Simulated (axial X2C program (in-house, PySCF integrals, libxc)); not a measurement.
Results of a calculation; reference values are marked as such.
## LvO: input and output

Program: an in-house all-electron X2C program for linear molecules (integrals from PySCF).

Input file and command:
```json
{"zs": [116, 8], "q": 0, "bas": ["dyall-cv3z", "dyall-av3z"], "levels": ["PBE0", "HF", "LDA"], "cc": true, "r0": 2.32, "thr": -2.0, "nmax": 110, "npts": 10, "nst": 2, "ntry": 8}
```
```bash
python so2c.py task.json out
```

Keys: zs atomic numbers; q charge; bas basis sets; levels methods; cc coupled cluster on or off; r0 starting distance in Å; thr threshold in hartree for freezing inner shells (an s shell follows its p shell); nmax most natural virtual spinors; npts points on the curve; nst determinants followed; ntry starts of the search. HF also brings MP2.

Output of the HF step, with spin–orbit coupling, at R = 2.107 Å for the state Ω = 0. It starts from PBE0 orbitals of this distance.

```
two-component X2C + atomic mean field  HF
basis functions 236  fitting functions 1183  grid points 5077
iter        total energy     max residual
   1     -52182.319565101     3.58e+00
   2     -52182.377596979     3.53e-02
   3     -52182.376878232     1.92e-02
   4     -52182.379291001     6.24e-03
   5     -52182.380225169     2.74e-03
   6     -52182.380347343     1.79e-03
   7     -52182.380551177     1.97e-03
   8     -52182.380871649     1.71e-03
   9     -52182.381261874     6.37e-04
  10     -52182.381267814     6.70e-05
  11     -52182.381268401     4.92e-05
  12     -52182.381268526     3.27e-05
  13     -52182.381268581     3.24e-06
  14     -52182.381268582     2.14e-06
converged
one-electron -70221.88989900  Coulomb 18646.83962887  exact exchange -769.37359724  xc functional 0.00000000  nuclear repulsion 233.06903262  atomic mean-field constant -71.02643383
correlated 22  virtual 246  natural virtual 110  E(MP2) -0.811064613  MP2 remainder -0.058411941
iter   CCSD correlation   residual
   1     -0.651001896   3.53e-01
   2     -0.683314531   2.80e-01
   3     -0.690913404   5.44e-02
   4     -0.693356391   3.13e-02
   5     -0.693614511   1.61e-02
   6     -0.693872224   7.62e-03
   7     -0.693897596   2.81e-03
   8     -0.693886402   1.15e-03
   9     -0.693952214   3.89e-04
  10     -0.693931880   1.67e-04
  11     -0.693933945   6.13e-05
  12     -0.693933567   2.15e-05
  13     -0.693933107   1.23e-05
  14     -0.693933030   8.24e-06
  15     -0.693932922   4.61e-06
  16     -0.693932971   1.95e-06
  17     -0.693933000   6.89e-07
  18     -0.693932992   3.42e-07
(T) -0.030916200  T1 0.0542  D1 0.1730  max T2 0.119
```
Energies are in hartree; totals compare only within one Hamiltonian and basis. T1 is large, a sign of multireference character or of a spin-contaminated reference. T1 in the output is the amplitude norm over the root of the electron number; divide by √2 for the Lee–Taylor value.

Time and hardware: a run of the calculation behind this (2 atoms in its input) needed 8.3 s (wall time) on one thread of Intel Xeon at 2.3 GHz. The host was shared, so the time is rough.
